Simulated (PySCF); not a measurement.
The PySCF input:
```python
from pyscf import gto, scf, dft, solvent

mol = gto.M(
    atom='''
Te    0.081285    0.022557    1.159704
I     0.980256   -1.789317   -0.605825
I    -1.060008    1.767186   -0.531998
''',
    basis='def2-svp',
    ecp={'I': 'def2-svp', 'Te': 'def2-svp'},
    charge=0,
    spin=0,
    verbose=3,
)

mf = dft.RKS(mol)
mf.xc = 'm062x'
mf = mf.PCM()
mf.with_solvent.method = 'IEF-PCM'
mf.with_solvent.eps = 1.8819
mf.with_solvent.lebedev_order = 41
mf.kernel()
```

Q: What does this run give for the HOMO-LUMO gap, total energy, dipole moment, number of basis functions, nuclear repulsion energy, HOMO energy?

A: 
| Property | Result |
|---|---|
| HOMO-LUMO gap | 5.04 eV |
| total energy | -863.2295 Eh |
| dipole moment | 1.23 D |
| number of basis functions | 78 |
| nuclear repulsion energy | 317.1726 Eh |
| HOMO energy | -7.41 eV |

Q: Roughly what does it cost on one core?

A: about 28 core-seconds (a rough figure).
